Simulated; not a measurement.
Reactions of `[ZnH][SiH]1N[SiH2]1`.

Isolated molecules relaxed with PBE0-D4/def2-TZVP; ΔE leaves out vibrations. CCSD(T)/CBS is the MP2 limit (def2-TZVPP, def2-QZVPP) plus CCSD(T) − MP2 in def2-TZVPP, frozen cores. This one scheme is used for every species, atoms too. Functionals use def2-TZVPP. No spin–orbit coupling; open shells (•) take unrestricted orbitals. Spin–orbit coupling would lower the free atoms: a little for Si. Scalar relativity is left out up to krypton. Each species was taken in one conformer, which may not be the lowest.

| reaction | CCSD(T)/CBS(def2) (kJ/mol) |
| --- | --- |
| `[ZnH][SiH]1N[SiH2]1` + `C[SiH](F)Cl` → `Cl[SiH]1N[SiH2]1` + `C[SiH](F)[ZnH]` | 28 |
| `[ZnH][SiH]1N[SiH2]1` + `O=CF` → `O=C[SiH]1N[SiH2]1` + `[F][ZnH]` | ? |
| `[ZnH][SiH]1N[SiH2]1` + `CC(F)Cl` → `C[CH](F)[ZnH]` + `Cl[SiH]1N[SiH2]1` | -85 |
| `[ZnH][SiH]1N[SiH2]1` + `CB(C)Cl` → `C[B](C)[ZnH]` + `Cl[SiH]1N[SiH2]1` | ? |
| `[ZnH][SiH]1N[SiH2]1` + `O=CCS` → `S[CH2][ZnH]` + `O=C[SiH]1N[SiH2]1` | 43 |
| `[ZnH][SiH]1N[SiH2]1` → 5 H• + N• + 2 Si• + Zn (atom) | 2439 |
| `[ZnH][SiH]1N[SiH2]1` + `C=O` → `O=C[SiH]1N[SiH2]1` + `[ZnH2]` | ? |
| `[ZnH][SiH]1N[SiH2]1` + `CSC=O` → `C[S][ZnH]` + `O=C[SiH]1N[SiH2]1` | -28 |
| `[ZnH][SiH]1N[SiH2]1` + HCl → `Cl[SiH]1N[SiH2]1` + `[ZnH2]` | -77 |
| `[ZnH][SiH]1N[SiH2]1` + `FC([SiH3])Cl` → `F[CH]([SiH3])[ZnH]` + `Cl[SiH]1N[SiH2]1` | -115 |

Fill in the missing values. (Best estimate.)

The program gave: `[ZnH][SiH]1N[SiH2]1` + `O=CF` → `O=C[SiH]1N[SiH2]1` + `[F][ZnH]`: -50.5 kJ/mol; `[ZnH][SiH]1N[SiH2]1` + `CB(C)Cl` → `C[B](C)[ZnH]` + `Cl[SiH]1N[SiH2]1`: +57.5 kJ/mol; `[ZnH][SiH]1N[SiH2]1` + `C=O` → `O=C[SiH]1N[SiH2]1` + `[ZnH2]`: +38.4 kJ/mol.

Largest T1 diagnostic: 0.018, for `[F][ZnH]`.

Wall times of runs on species here (2 to 11 atoms): PBE0-D4/def2-TZVPP single point (20 runs), 0.2 to 4.1 s each; MP2/def2-QZVPP single point (8 runs), 11 to 23 s each; PBE0-D4/def2-TZVP relaxation (20 runs), 0.65 to 58 s each; PBE0-D4/def2-TZVP vibrational analysis (17 runs), 1.5 s to 2.2 min each. They ran on 2 to 4 threads of various AMD EPYC, Arm Neoverse and Intel Xeon processors (where recorded). Some hosts were shared, and the program was a development build.
